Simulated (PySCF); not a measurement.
Basis-set dependence of population analyses: `CN([SiH3])[SiH2]O`

Species: CH9NOSi2.
Bonds: C1–N2, N2–Si3, N2–Si4, Si4–O5. Hydrogens: H6, H7, H8 on C1; H9, H10, H11 on Si3; H12, H13 on Si4; H14 on O5.

PBE0 throughout (PySCF), one geometry, spherical d and f functions. The structure is a single PBE0-D3(BJ)/def2-SVP conformer in the gas phase; no vibrational or solvent corrections. Atoms taken as equivalent share a column and are averaged. The first 7 of 9 kinds of atom are listed.

Mulliken charges (e):

```tsv
basis	functions	C1	N2	Si3	Si4	O5	H6/H7/H8	H9/H10/H11
STO-3G	42	-0.161	-0.574	+0.631	+0.801	-0.444	+0.070	-0.126
6-31G	71	-0.285	-1.038	+0.760	+1.032	-0.785	+0.175	-0.114
pcSseg-0	71	-0.390	-1.268	+0.710	+1.134	-0.823	+0.231	-0.075
6-31G*	96	-0.376	-0.686	+0.490	+0.747	-0.727	+0.183	-0.077
cc-pVDZ	123	+0.039	-0.516	+0.323	+0.524	-0.349	+0.050	-0.055
def2-SVP	123	+0.080	-0.681	+0.473	+0.672	-0.411	+0.048	-0.082
pcSseg-1	144	-0.075	-0.941	+0.620	+0.916	-0.560	+0.120	-0.099
aug-cc-pVDZ	204	+0.863	-0.428	-0.846	+0.151	-0.691	-0.219	+0.299
6-311+G(2d,p)	205	-0.471	-0.812	+0.587	+0.963	-0.623	+0.147	-0.067
def2-TZVP	221	-0.328	-0.261	+0.190	+0.383	-0.527	+0.132	-0.027
IGLO-III	283	-0.401	-0.519	+0.801	+1.044	-0.640	+0.128	-0.180
cc-pVTZ	284	-0.203	-0.232	+0.172	+0.340	-0.357	+0.097	-0.032
pcSseg-2	320	+0.086	-0.745	+0.691	+0.864	-0.507	+0.039	-0.137
```

IAO charges (e):

```csv
basis,functions,C1,N2,Si3,Si4,O5,H6/H7/H8,H9/H10/H11
STO-3G,42,-0.316,-0.668,+0.700,+0.931,-0.587,+0.120,-0.130
6-31G,71,-0.319,-0.704,+0.572,+0.911,-0.753,+0.143,-0.089
pcSseg-0,71,-0.300,-0.727,+0.571,+0.939,-0.732,+0.137,-0.087
6-31G*,96,-0.295,-0.762,+0.703,+1.042,-0.777,+0.136,-0.126
cc-pVDZ,123,-0.294,-0.753,+0.694,+1.032,-0.775,+0.135,-0.124
def2-SVP,123,-0.285,-0.757,+0.714,+1.050,-0.771,+0.131,-0.130
pcSseg-1,144,-0.293,-0.772,+0.718,+1.058,-0.785,+0.135,-0.129
aug-cc-pVDZ,204,-0.304,-0.759,+0.695,+1.039,-0.799,+0.139,-0.123
"6-311+G(2d,p)",205,-0.307,-0.780,+0.731,+1.073,-0.807,+0.140,-0.132
def2-TZVP,221,-0.305,-0.785,+0.742,+1.088,-0.807,+0.139,-0.135
IGLO-III,283,-0.307,-0.784,+0.740,+1.083,-0.810,+0.140,-0.134
cc-pVTZ,284,-0.306,-0.777,+0.726,+1.074,-0.802,+0.139,-0.131
pcSseg-2,320,-0.305,-0.785,+0.740,+1.086,-0.808,+0.139,-0.134
```

Hirshfeld charges (e):

```csv
basis,functions,C1,N2,Si3,Si4,O5,H6/H7/H8,H9/H10/H11
STO-3G,42,+0.010,-0.324,+0.405,+0.498,-0.281,+0.007,-0.088
6-31G,71,-0.046,-0.287,+0.332,+0.408,-0.337,+0.039,-0.072
pcSseg-0,71,-0.058,-0.257,+0.350,+0.425,-0.334,+0.034,-0.078
6-31G*,96,-0.042,-0.266,+0.322,+0.379,-0.311,+0.041,-0.075
cc-pVDZ,123,-0.059,-0.247,+0.334,+0.392,-0.303,+0.039,-0.079
def2-SVP,123,-0.062,-0.247,+0.342,+0.400,-0.308,+0.039,-0.081
pcSseg-1,144,-0.064,-0.261,+0.343,+0.408,-0.317,+0.041,-0.079
aug-cc-pVDZ,204,-0.074,-0.278,+0.344,+0.414,-0.318,+0.043,-0.076
"6-311+G(2d,p)",205,-0.067,-0.280,+0.346,+0.411,-0.318,+0.042,-0.077
def2-TZVP,221,-0.068,-0.270,+0.340,+0.403,-0.315,+0.042,-0.077
IGLO-III,283,-0.074,-0.268,+0.338,+0.403,-0.314,+0.042,-0.075
cc-pVTZ,284,-0.068,-0.264,+0.337,+0.403,-0.312,+0.042,-0.077
pcSseg-2,320,-0.074,-0.275,+0.346,+0.413,-0.318,+0.043,-0.078
```

ESP-fitted charges (e):

| basis | functions | C1 | N2 | Si3 | Si4 | O5 | H6/H7/H8 | H9/H10/H11 |
| --- | --- | --- | --- | --- | --- | --- | --- | --- |
| STO-3G | 42 | -0.462 | -0.249 | +0.298 | +0.711 | -0.558 | +0.138 | -0.063 |
| 6-31G | 71 | -0.321 | -0.488 | +0.409 | +0.830 | -0.852 | +0.138 | -0.076 |
| pcSseg-0 | 71 | -0.363 | -0.534 | +0.514 | +0.968 | -0.835 | +0.150 | -0.105 |
| 6-31G* | 96 | -0.360 | -0.298 | +0.275 | +0.567 | -0.663 | +0.138 | -0.056 |
| cc-pVDZ | 123 | -0.306 | -0.251 | +0.204 | +0.522 | -0.609 | +0.121 | -0.043 |
| def2-SVP | 123 | -0.292 | -0.300 | +0.279 | +0.613 | -0.642 | +0.118 | -0.062 |
| pcSseg-1 | 144 | -0.305 | -0.375 | +0.358 | +0.692 | -0.690 | +0.127 | -0.077 |
| aug-cc-pVDZ | 204 | -0.393 | -0.231 | +0.208 | +0.559 | -0.625 | +0.141 | -0.045 |
| 6-311+G(2d,p) | 205 | -0.426 | -0.233 | +0.191 | +0.562 | -0.653 | +0.152 | -0.039 |
| def2-TZVP | 221 | -0.402 | -0.224 | +0.201 | +0.561 | -0.639 | +0.144 | -0.044 |
| IGLO-III | 283 | -0.368 | -0.240 | +0.208 | +0.545 | -0.622 | +0.137 | -0.044 |
| cc-pVTZ | 284 | -0.377 | -0.235 | +0.219 | +0.554 | -0.612 | +0.138 | -0.048 |
| pcSseg-2 | 320 | -0.399 | -0.261 | +0.251 | +0.609 | -0.657 | +0.144 | -0.054 |

Some averages cover members that differ in this geometry, most widely: H6/H7/H8, Mulliken in aug-cc-pVDZ -0.331 to -0.125; H9/H10/H11, Mulliken in aug-cc-pVDZ +0.274 to +0.315; H9/H10/H11, ESP-fitted in pcSseg-2 -0.068 to -0.035; H9/H10/H11, ESP-fitted in pcSseg-0 -0.118 to -0.086 e.

Q: Which scheme is steadiest as the basis changes?

A: Largest range over the bases for any column: Hirshfeld 0.12 e, IAO 0.22 e, ESP-fitted 0.45 e, Mulliken 1.65 e. Hirshfeld charges move least and Mulliken charges most, counted in e. Without the minimal STO-3G basis the ranges are Hirshfeld 0.05, IAO 0.18, ESP-fitted 0.45, Mulliken 1.65 e.

Q: How much do the charges still move between the two largest bases, cc-pVTZ and pcSseg-2?

A: At most, over all atoms: Mulliken 0.524 e, IAO 0.014 e, Hirshfeld 0.011 e, ESP-fitted 0.055 e.

Q: What do the same runs give for the total energy, the frontier levels and the dipole moment?

A: 
```csv
basis,energy (Eh),HOMO (eV),LUMO (eV),μ (D)
STO-3G,-743.1341,-3.30,7.09,1.19
6-31G,-751.9192,-6.87,0.76,2.49
pcSseg-0,-750.9988,-7.06,0.76,2.41
6-31G*,-752.0577,-7.00,0.80,2.22
cc-pVDZ,-752.0977,-7.01,0.76,2.07
def2-SVP,-751.7937,-7.10,0.76,2.14
pcSseg-1,-752.0683,-7.19,0.49,2.21
aug-cc-pVDZ,-752.1186,-7.14,-0.34,1.98
"6-311+G(2d,p)",-752.1854,-7.20,-0.19,2.11
def2-TZVP,-752.2069,-7.21,0.25,2.11
IGLO-III,-752.2109,-7.18,0.14,2.04
cc-pVTZ,-752.2018,-7.17,0.37,2.03
pcSseg-2,-752.2215,-7.23,0.05,2.07
```

The dipole is fixed by the density alone, so its range of 1.30 D shows that the density itself changes with the basis, not only its division among atoms.

Cost: 13 timed runs behind this (inputs of 14 atoms) needed 3.6 to 55 s of wall time each (median 12 s), on one thread of Arm Neoverse V1 or Arm Neoverse V2. Of these: PBE0/STO-3G NMR shielding, 3.6 s; PBE0/6-31G NMR shielding, 7.1 s; PBE0/def2-SVP NMR shielding, 11 s; PBE0/6-311+G(2d,p) NMR shielding, 24 s; PBE0/IGLO-III NMR shielding, 39 s; PBE0/pcSseg-2 NMR shielding, 55 s. This isn't a like-for-like benchmark. The hosts were shared with other jobs, which can slow a run.
